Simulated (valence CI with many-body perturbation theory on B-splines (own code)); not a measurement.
**Energy levels of Bh XCII**

Level of theory: valence CI with perturbative core correlation (CI+MBPT): six valence electrons over a frozen Dirac-Fock core [Ne], radial functions for each j: 9 s, 9 p, 8 d, 6 f, 3 g, 1 h, with the one-electron correlation potential Σ1 (screened to all orders), the two-electron term Σ2, the three-electron term Σ3, Breit, model QED; selected single and double excitations, second order for the rest, scaled by the run's own slope (own B-spline code, finite nucleus).

No measured spectrum was set against this ion. As an estimate, large intervals hold to a few tenths of a per cent, small ones and those within an open d or f shell to about a per cent. Among the levels kept, up to 1500 cm⁻¹ of a level comes from second order outside the variational space, and about a tenth of that is noise between levels of different J, which matters for small intervals.

Levels 46 to 52 of 52, with energies above the lowest level, (3s^2 3p1/2^2 3p3/2^2) J=2. "Leading %" is the weight of the configuration and term that name the level; weights of strongly mixed levels are sums over their largest components and can fall short, so below about 35 % the name and the second component can differ from the true leading terms, or belong to a minority configuration. In the jj column 3d3/2^4 stands for four electrons in 3d with j = 3/2. Lifetimes count E1, E2, E3, M1 and M2 decay at the calculated energies, and are blank where another channel may lead or the interval is too uncertain; long ones can be off by a factor of two.

| No. | Configuration | Term | J | E (eV) | Leading % | Lifetime | g | Leading jj |
| --- | --- | --- | --- | --- | --- | --- | --- | --- |
| 46 | 3s3p⁴3d | ³D | 1 | 3075.4 | 24 | 9.39 fs | 0.618 | 3s 3p1/2^2 3p3/2^2 3d3/2 (61 %) |
| 47 | 3s²3p³3d | ⁵D° | 4 | 3080.7 | 54 | 10.3 ps | 1.285 | 3s^2 3p1/2 3p3/2^2 3d5/2 (100 %) |
| 48 | 3s²3p³3d | ³D° | 3 | 3081.6 | 54 | 9.14 ps | 1.299 | 3s^2 3p1/2 3p3/2^2 3d5/2 (100 %) |
| 49 | 3s3p⁴3d | ³D | 2 | 3082.1 | 17 | 6.97 fs | 0.924 | 3s 3p1/2^2 3p3/2^2 3d3/2 (67 %) |
| 50 | 3s²3p³3d | ³F° | 4 | 3099.0 | 71 | 16.2 ps | 1.155 | 3s^2 3p1/2 3p3/2^2 3d5/2 (100 %) |
| 51 | 3s²3p³3d | ³G° | 5 | 3102.5 | 100 | 17.5 ps | 1.169 | 3s^2 3p1/2 3p3/2^2 3d5/2 (100 %) |
| 52 | 3s²3p³3d | ³D° | 1 | 3109.5 | 50 | 786 fs | 0.819 | 3s^2 3p1/2 3p3/2^2 3d5/2 (100 %) |

Timing: the calculation behind this took 5.7 min (wall time) on one thread of Intel Xeon at 2.3 GHz. The host was shared with other jobs.
